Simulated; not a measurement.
Program: an electronic-structure code.

input.yaml

```yaml
crystal:
  periodic: [false, false, false]
  atoms:
    - { symbol: Zr, position_ang: [0.296195, 0.0, -0.035681] }
    - { symbol: F, position_ang: [0.490698, 0.0, 1.856505] }
    - { symbol: F, position_ang: [2.026523, 0.0, -0.817135] }
    - { symbol: F, position_ang: [-0.62425, 1.558555, -0.613794] }
    - { symbol: F, position_ang: [-0.62425, -1.558555, -0.613794] }
    - { symbol: H, position_ang: [-2.734957, 0.0, 1.160153] }
    - { symbol: H, position_ang: [-2.351458, 0.0, 1.801547] }
magnetization:
  spin_polarized: true
  initial_magnetization: 1
basis:
  gaussian: { orbitals: def2-SVP }
hamiltonian:
  xc: hf
neb:
  order_check: false
  images: 7
  f_tol: 0.2
  max_iterations: 8
  final_atoms:
    - { symbol: Zr, position_ang: [-0.39492989, -0.20964847, -0.26028797] }
    - { symbol: F, position_ang: [-0.36835822, 0.84008148, 1.95241932] }
    - { symbol: F, position_ang: [1.33652497, -0.7197707, 0.35945308] }
    - { symbol: F, position_ang: [-0.71055795, 1.61467915, -0.72324529] }
    - { symbol: F, position_ang: [-0.60957988, -1.15582234, -1.89385793] }
    - { symbol: H, position_ang: [-1.78293011, -0.96129375, 0.73560898] }
    - { symbol: H, position_ang: [-0.99166793, 0.59177462, 2.5677108] }
  initial_path:
    images:
      - { positions_ang: [[0.296195, 0.0, -0.035681], [0.490698, 0.0, 1.856505], [2.026523, 0.0, -0.817135], [-0.62425, 1.558555, -0.613794], [-0.62425, -1.558555, -0.613794], [-2.734957, 0.0, 1.160153], [-2.351458, 0.0, 1.801547]] }
      - { positions_ang: [[0.22129037, 0.0, -0.0278518], [0.37223821, 0.0, 1.97376563], [1.98435891, 0.0, -0.78282427], [-0.70361933, 1.57284125, -0.62422577], [-0.70361933, -1.57284125, -0.62422577], [-2.56065405, 0.0, 1.04293241], [-2.13149379, 0.0, 1.78023057]] }
      - { positions_ang: [[0.14638574, 0.0, -0.0200226], [0.25377841, 0.0, 2.09102626], [1.94219481, 0.0, -0.74851354], [-0.78298865, 1.5871275, -0.63465753], [-0.78298865, -1.5871275, -0.63465753], [-2.38635109, 0.0, 0.92571182], [-1.91152958, 0.0, 1.75891414]] }
      - { positions_ang: [[0.07148111, 0.0, -0.01219341], [0.13531862, 0.0, 2.20828688], [1.90003072, 0.0, -0.71420282], [-0.86235798, 1.60141375, -0.6450893], [-0.86235798, -1.60141375, -0.6450893], [-2.21204814, 0.0, 0.80849124], [-1.69156536, 0.0, 1.73759771]] }
      - { positions_ang: [[-0.00342352, 0.0, -0.00436421], [0.01685883, 0.0, 2.32554751], [1.85786662, 0.0, -0.67989209], [-0.9417273, 1.6157, -0.65552107], [-0.9417273, -1.6157, -0.65552107], [-2.03774518, 0.0, 0.69127065], [-1.47160115, 0.0, 1.71628128]] }
      - { positions_ang: [[-0.10130011, -0.05241212, -0.06834515], [-0.07944543, 0.21002037, 2.23226546], [1.72753121, -0.17994268, -0.4200558], [-0.88393496, 1.61544479, -0.67245212], [-0.85869045, -1.50073059, -0.96510529], [-1.97404141, -0.24032344, 0.70235523], [-1.35161785, 0.14794366, 1.92913866]] }
      - { positions_ang: [[-0.1991767, -0.10482423, -0.13232609], [-0.1757497, 0.42004074, 2.13898342], [1.5971958, -0.35988535, -0.1602195], [-0.82614262, 1.61518958, -0.68938318], [-0.77565359, -1.38576117, -1.2746895], [-1.91033764, -0.48064687, 0.71343981], [-1.23163454, 0.29588731, 2.14199604]] }
      - { positions_ang: [[-0.2970533, -0.15723635, -0.19630703], [-0.27205396, 0.63006111, 2.04570137], [1.46686038, -0.53982803, 0.09961679], [-0.76835029, 1.61493436, -0.70631423], [-0.69261673, -1.27079176, -1.58427372], [-1.84663387, -0.72097031, 0.72452439], [-1.11165124, 0.44383097, 2.35485342]] }
      - { positions_ang: [[-0.39492989, -0.20964847, -0.26028797], [-0.36835822, 0.84008148, 1.95241932], [1.33652497, -0.7197707, 0.35945308], [-0.71055795, 1.61467915, -0.72324529], [-0.60957988, -1.15582234, -1.89385793], [-1.78293011, -0.96129375, 0.73560898], [-0.99166793, 0.59177462, 2.5677108]] }
```

Launched with:

```bash
$ dft run input.yaml --threads 1 --pin off --max-ram 2048MiB --backend cpu --events-out ev --progress --plain --runs-dir out
```

Question: Does this input run?

Answer: The program refused the input.

```
Error: a molecule whose nuclei and cores have a total charge of 50 cannot have a net charge of 0 together with 1 unpaired electrons
```

The run behind this (7 atoms in its input) lasted 0.03 s of wall time on one thread of Arm Neoverse V2. The host was shared with other jobs. The program was a development build.
